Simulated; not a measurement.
A set of 12 reactions (silylene loss), with CCSD(T)/CBS values in kJ/mol:

| reaction | ΔE |
| --- | --- |
| `CB(O)[SiH2][SiH3]` → `CB(O)[SiH3]` + `[SiH2]` | 244.6 |
| `[SiH3]OB(S)Cl` → `OB(S)Cl` + `[SiH2]` | 320.0 |
| `F[SiH]([SiH3])C[SiH3]` → `F[SiH2]C[SiH3]` + `[SiH2]` | 230.5 |
| `C[S][Mg][O][SiH3]` → `C[S][Mg][OH]` + `[SiH2]` | 359.2 |
| `[F][Sn][O][SiH3]` → `[OH][Sn][F]` + `[SiH2]` | 347.8 |
| `CN([SiH3])[SiH2]O` → `CN[SiH2]O` + `[SiH2]` | 288.4 |
| `[F][Cd][O][SiH3]` → `[OH][Cd][F]` + `[SiH2]` | 339.3 |
| `[OH][Ga]([OH])[O][SiH3]` → `[OH][Ga]([OH])[OH]` + `[SiH2]` | 334.7 |
| `F[CH2][AlH][SiH3]` → `F[CH2][AlH2]` + `[SiH2]` | 244.8 |
| `C[CH2][SnH2][SiH3]` → `C[CH2][SnH3]` + `[SiH2]` | 268.1 |
| `N=C([SiH3])S[SiH3]` → `N=C([SiH3])S` + `[SiH2]` | 285.4 |
| `[SiH3][SiH2]Cl` → `[SiH3]Cl` + `[SiH2]` | 235.8 |

Isolated molecules relaxed with PBE0-D4/def2-TZVP; ΔE leaves out vibrations. CCSD(T)/CBS is the MP2 limit (def2-TZVPP, def2-QZVPP) plus CCSD(T) − MP2 in def2-TZVPP, frozen cores. This one scheme is used for every species. Functionals use def2-TZVPP. B3LYP here is the variant with VWN-RPA as its local correlation; programs differ in this. def2 core potentials past Kr. For Cd, Ga, Mg, Sn outer-core shells are correlated without core-valence functions, which leaves a few kJ/mol of doubt a bond. Scalar relativity is left out up to krypton. Each species was taken in one conformer, which may not be the lowest.

(1) Give the mean, mean absolute and largest difference (level minus CCSD(T)/CBS, kJ/mol) for: PBE-D4, r2SCAN-D4, PBE0-D4, B3LYP-D4, ωB97M-V, PBE, r2SCAN, MP2/def2-TZVPP, SCS-MP2/def2-TZVPP, HF/def2-QZVPP, MP2/def2-QZVPP, SCS-MP2/def2-QZVPP, HF/CBS(def2), MP2/CBS(def2). (An estimate is asked.)

The largest T1 diagnostic in the set is 0.018, for `[OH][Sn][F]` (customary mark 0.02).

CCSD(T)/CBS is a level of theory with its own doubt, and the functionals carry their triple-zeta basis error, so these figures describe this set and don't rank the functionals.

Answers

(1) Computed: 
```csv
level,mean,mean absolute,largest
PBE-D4,1.0,12.0,18.0
r2SCAN-D4,19.6,19.6,25.3
PBE0-D4,10.6,10.6,21.7
B3LYP-D4,-4.2,4.2,-7.3
ωB97M-V,-7.4,7.4,-11.2
PBE,-7.2,12.8,-20.1
r2SCAN,17.4,17.4,22.8
MP2/def2-TZVPP,12.1,12.1,18.4
SCS-MP2/def2-TZVPP,1.1,6.3,11.1
HF/def2-QZVPP,-14.0,17.7,-31.5
MP2/def2-QZVPP,16.4,16.4,20.6
SCS-MP2/def2-QZVPP,5.5,6.8,13.2
HF/CBS(def2),-13.9,17.7,-31.5
MP2/CBS(def2),18.9,18.9,23.3
```

Wall-clock times of runs on species here (3 to 14 atoms): PBE-D4/def2-TZVPP single point (25 runs), 0.3 to 12 s each on 2 to 4 threads, plus one NVIDIA H100 GPU for 3 of the runs; r2SCAN-D4/def2-TZVPP single point (25 runs), 0.55 to 10 s each on 2 to 4 threads, plus one NVIDIA H100 GPU for 3 of the runs; PBE0-D4/def2-TZVP relaxation (25 runs), 1.3 s to 1.9 min each on 2 to 4 threads, plus one NVIDIA H100 GPU for 5 of the runs; PBE0-D4/def2-TZVP vibrational analysis (17 runs), 0.9 s to 3.1 min each on 2 to 4 threads, plus one NVIDIA H100 GPU for one of the runs. They ran on various AMD EPYC, Arm Neoverse and Intel Xeon processors (where recorded). Some hosts and some GPUs were shared, and the program was a development build.
